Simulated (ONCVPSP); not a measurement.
# lawrencium (Lr): ONCV pseudisation with revPBE, non-relativistic reference atom.

The input file (ONCVPSP 4.0.1):

```
# ATOM AND REFERENCE CONFIGURATION
# atsym  z   nc   nv     iexc    psfile
  Lr 103.00   12    5  -102130      upf
#
#   n    l    f
    1    0    2.00
    2    0    2.00
    2    1    6.00
    3    0    2.00
    3    1    6.00
    3    2   10.00
    4    0    2.00
    4    1    6.00
    4    2   10.00
    4    3   14.00
    5    0    2.00
    5    1    6.00
    5    2   10.00
    5    3   14.00
    6    0    2.00
    6    1    6.00
    7    0    1.00
#
# PSEUDOPOTENTIAL AND OPTIMIZATION
# lmax
    3
#
#   l,   rc,      ep,       ncon, nbas, qcut
    0    1.90    0.00    4    7    6.80
    1    1.80    0.00    5    8    4.50
    2    1.20    0.00    3    8   12.80
    3    1.40    0.00    4    8   11.40
#
# LOCAL POTENTIAL
# lloc, lpopt,  rc(5),   dvloc0
    4    1    0.85    3.00
#
# VANDERBILT-KLEINMAN-BYLANDER PROJECTORs
# l, nproj, debl
    0    2    0.70
    1    2    3.30
    2    1    3.90
    3    1    4.00
#
# MODEL CORE CHARGE
# icmod, fcfact, rcfact
    3    2.50    1.35
#
# LOG DERIVATIVE ANALYSIS
# epsh1, epsh2, depsh
   -8.00    5.00    0.04
#
# OUTPUT GRID
# rlmax, drl
    6.00    0.01
#
# TEST CONFIGURATIONS
# ncnf
    4
# nvcnf
#   n    l    f
    6
    5    2   10.00
    5    3   14.00
    6    0    2.00
    6    1    6.00
    7    0    2.00
    7    1    1.00
#
    5
    5    2   10.00
    5    3   14.00
    6    0    2.00
    6    1    6.00
    7    0    2.00
#
    5
    5    2   10.00
    5    3   14.00
    6    0    2.00
    6    1    6.00
    7    0    0.00
#
    7
    5    2   10.00
    5    3   14.00
    6    0    2.00
    6    1    6.00
    7    0    1.00
    6    2    1.00
    7    1    1.00
#
```

Command:

```bash
oncvpspnr.x < Lr.dat > Lr.out
```

Resulting log (shortened: citation, most of the input echo, consistency checks and plot data are left out):

```
ONCVPSP  (Optimized Norm-Conservinng Vanderbilt PSeudopotential)
scalar-relativistic version 4.0.1

#   n    l    f        energy (Ha)
    1    0    2.00    -4.6681445E+03
    2    0    2.00    -8.2862853E+02
    2    1    6.00    -8.0477746E+02
    3    0    2.00    -2.1683649E+02
    3    1    6.00    -2.0487277E+02
    3    2   10.00    -1.8252641E+02
    4    0    2.00    -5.8163497E+01
    4    1    6.00    -5.2415205E+01
    4    2   10.00    -4.1639991E+01
    4    3   14.00    -2.6529553E+01
    5    0    2.00    -1.3211710E+01
    5    1    6.00    -1.0825180E+01
    5    2   10.00    -6.5613600E+00
    5    3   14.00    -1.4296995E+00
    6    0    2.00    -2.2328975E+00
    6    1    6.00    -1.5700779E+00
    7    0    1.00    -5.5529192E-01

Reference configufation results
  iterations    29
  all-electron total energy (Ha)   -3.35626529D+04

Begin loop to  construct optimized pseudo wave functions
and semi-local pseudopoentials for all angular momenta

Calculating optimized projector #   1

 for l=   0

    Fraction of norm inside rc  0.852367
    Optimizing pswf for qcut=   6.80 a_B^-1,  ecut=  23.11 Ha
    Residual kinetic energy error=  9.07D-07 Ha
 ERROR pspot:  first pseudo wave function has node,          program will stop
 ERROR pspot: try changing psp parameters for this l
```

oncvpspnr.x prints “scalar-relativistic version” in its banner although the run is non-relativistic.

The run stopped because the optimised pseudo-wave of the first projector has a node, so the radial equation cannot be inverted for a potential.

The run took about 0.36 s on one core of a shared server CPU.
